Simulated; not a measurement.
Computed with an electronic-structure code on PBE0-D4/def2-TZVP structures; ΔE is electronic, products minus reactants. CBS: MP2 limit from def2 TZ/QZ plus the TZ coupled-cluster correction, frozen cores. DFT in def2-TZVPP. B3LYP here is the variant with VWN-RPA as its local correlation; programs differ in this. One conformer a species, not always the lowest.

`OBCCCl` + `C[SiH2]C(F)Cl` → `OBC(F)Cl` + `C[SiH2]CCCl`  (redistribution)

`OBCCCl`:

Z-matrix (Å, degrees):
```
C
B 1 1.570
C 1 1.511 2 113.5
H 1 1.102 2 107.0 3 -118.6
H 1 1.094 2 111.3 3 125.7
O 2 1.352 1 118.8 3 -147.5
H 2 1.205 1 121.3 3 34.9
Cl 3 1.794 1 110.7 2 61.0
H 3 1.090 1 111.8 2 -56.8
H 3 1.089 1 113.0 2 179.7
H 6 0.960 2 113.4 1 -178.1
```

`C[SiH2]C(F)Cl`:

Z-matrix (Å, degrees):
```
C
Si 1 1.860
H 1 1.092 2 110.3
H 1 1.091 2 110.7 3 -120.0
H 1 1.092 2 110.6 3 119.8
C 2 1.911 1 109.6 3 58.6
H 2 1.488 1 111.8 3 -59.3
H 2 1.485 1 112.9 3 177.1
Cl 6 1.785 2 109.4 1 60.1
F 6 1.372 2 110.5 1 -59.8
H 6 1.092 2 114.4 1 178.4
```

`OBC(F)Cl`:

```xyz
8

O    -1.441    0.906   -0.276
B    -0.208    0.797    0.235
C     0.542   -0.602    0.170
F    -0.303   -1.606   -0.244
Cl    1.825   -0.382   -1.053
H    -1.774    0.071   -0.627
H     0.319    1.754    0.715
H     1.040   -0.937    1.080
```

`C[SiH2]CCCl`:

Z-matrix (Å, degrees):
```
C
Si 1 1.871
H 1 1.093 2 111.4
H 1 1.093 2 110.9 3 120.5
H 1 1.092 2 110.7 3 -119.8
C 2 1.887 1 111.8 3 -62.6
H 2 1.489 1 110.2 3 177.2
H 2 1.491 1 109.7 3 58.3
C 6 1.507 2 113.1 1 61.4
H 6 1.095 2 108.6 1 -61.1
H 6 1.094 2 108.3 1 -176.5
Cl 9 1.795 6 112.3 2 179.6
H 9 1.090 6 112.1 2 -61.6
H 9 1.090 6 111.9 2 60.7
```

```tsv
level	ΔE (kJ/mol)	difference from CCSD(T)/CBS
r2SCAN-D4	-12.3	-1.3
PBE0-D4	-12.0	-1.0
ωB97X-V	-9.7	1.3
ωB97M-V	-10.0	1.0
B2PLYP	-11.7	-0.7
PBE	-12.3	-1.3
r2SCAN	-12.2	-1.2
PBE0	-12.1	-1.1
B3LYP	-11.7	-0.7
MP2/def2-TZVPP	-11.9	-0.9
CCSD/def2-TZVPP	-11.5	-0.5
CCSD(T)/def2-TZVPP	-12.0	-1.0
MP2/def2-QZVPP	-11.4	-0.4
SCS-MP2/def2-QZVPP	-10.9	0.1
HF/CBS(def2)	-10.0	1.0
MP2/CBS(def2)	-10.9	0.1
CCSD(T)/CBS	-11.0	0
```

Largest T1 diagnostic among the species: 0.013.

CCSD(T)/CBS has its own doubt, a few kJ/mol and more with outer-core shells, so smaller differences from it don't rank the levels.

Wall times of runs on species here (8 to 14 atoms): PBE0-D4/def2-TZVPP single point (4 runs), 2.2 to 3.9 s each on 2 to 4 threads; wB97X-V/def2-TZVPP single point (4 runs), 6 to 10 s each on 2 to 4 threads; B97M-V/def2-TZVPP single point, 12 s on 2 threads; MP2/def2-QZVPP single point (4 runs), 17 to 33 s each on 2 to 4 threads; PBE0-D4/def2-TZVP relaxation (4 runs), 21 to 39 s each on 2 to 4 threads; PBE0-D4/def2-TZVP vibrational analysis, 2.3 min on 2 threads. They ran on Arm Neoverse V1 or Arm Neoverse V2. The hosts were shared with other jobs. The program was a development build.
